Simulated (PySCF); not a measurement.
C6H13O, SMILES C[C](C)CC(C)O, multiplicity 2. Geometry optimised at PBE-D3(BJ)/def2-SVP. The isomer is the one that the SMILES or the coordinates give; other isomers of the formula were not compared. The values are those of a single conformer.

Problem. Give the equilibrium geometry at PBE-D3(BJ)/def2-SVP (PySCF confirms it by a frequency run) as a Z-matrix. (Estimate from the structure and the level; the computed values follow.)

Solution. Several could match; the one computed here: 
```
C
C 1 1.4947
H 2 1.1104 1 112.25
H 2 1.1113 3 108.11 1 -123.98
H 2 1.1215 3 106.08 4 -113.06
C 1 1.4950 2 119.63 3 -160.64
H 6 1.1081 1 110.83 2 156.22
H 6 1.1105 7 109.16 1 123.84
H 6 1.1209 7 106.54 8 114.39
C 1 1.5022 2 119.93 3 32.82
H 10 1.1107 1 110.23 2 4.99
H 10 1.1163 11 106.54 1 -120.09
C 10 1.5467 11 107.22 12 -113.06
H 13 1.1206 10 106.80 11 49.01
O 13 1.4274 14 109.64 10 -116.08
H 15 0.9743 13 107.28 14 -73.62
C 13 1.5279 14 108.52 15 -121.98
H 17 1.1091 13 110.23 14 -178.35
H 17 1.1093 18 108.30 13 -121.98
H 17 1.1110 18 108.58 19 -116.23
```
Charge 0, spin multiplicity 2.
